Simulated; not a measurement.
The gradient vanishes at this geometry of CH6GaN.

```xyz
9

Ga    -0.1697     0.7370     0.0392
C      1.4481    -0.3910     0.1126
N     -1.7830    -0.1053    -0.1833
H     -0.2476     2.3046     0.1506
H      2.1472    -0.1104    -0.6883
H      1.2009    -1.4553     0.0047
H      1.9716    -0.2477     1.0688
H     -2.6731     0.3782    -0.2341
H     -1.8943    -1.1100    -0.2704
```
Charge 0, spin multiplicity 1.

Is this stationary point a minimum or a saddle point for PBE-D3(BJ)/def2-TZVP, restricted as run? Give the evidence from the Hessian.

Minimum. Vibrational wavenumbers (cm⁻¹): 60, 156, 234, 353, 520, 538 (the lowest ones). The finite-difference Hessian keeps the D3 coordination weights fixed.
